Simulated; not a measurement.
`BC1C=CN1` + `[BH2][AlH][OH]` → `B[O][AlH][BH2]` + `C1=CNC1`  (ligand exchange at a B–C bond)

Computed with an electronic-structure code on PBE0-D4/def2-TZVP structures; ΔE is electronic, products minus reactants. CBS: MP2 limit from def2 TZ/QZ plus the TZ coupled-cluster correction, frozen cores. Functionals use def2-TZVPP. Each species was taken in one conformer, which may not be the lowest.

```
  level  ΔE (kJ/mol)
ωB97M-V       -108.9
LC-ωPBE       -106.8
```

Task: What does CCSD(T)/CBS give? (Estimate.)

Result: The calculation gave: -111.3 kJ/mol. The listed levels differ from it by 2.4, 4.5 kJ/mol.

Largest T1 diagnostic among the species: 0.015.

From r2SCAN to r2SCAN0 (25 % exact exchange), in def2-TZVPP and without D4, ΔE moves by −5.5 kJ/mol. Leaving LDA and LC-ωPBE aside and taking each functional with its dispersion term where it has one, the values, not all of them listed here, spread over 41.1 kJ/mol, from BHLYP-D4 to PBE-D4. LDA lies +15.6 kJ/mol from PBE without D4. At CCSD(T), def2-SVP lies −15.4 kJ/mol from the extrapolated value and def2-TZVPP −1.2 kJ/mol.

CCSD(T)/CBS has its own doubt, a few kJ/mol and more with outer-core shells, so smaller differences from it don't rank the levels.

Wall-clock times of runs on species here (7 to 11 atoms): LC-wPBE/def2-TZVPP single point (4 runs), 1.8 to 3.9 s each; PBE0-D4/def2-TZVP vibrational analysis (4 runs), 46 s to 2.8 min each. They ran on 2 threads of various Arm Neoverse and Intel Xeon processors. The hosts were shared, so the times are rough. The program was a development build.
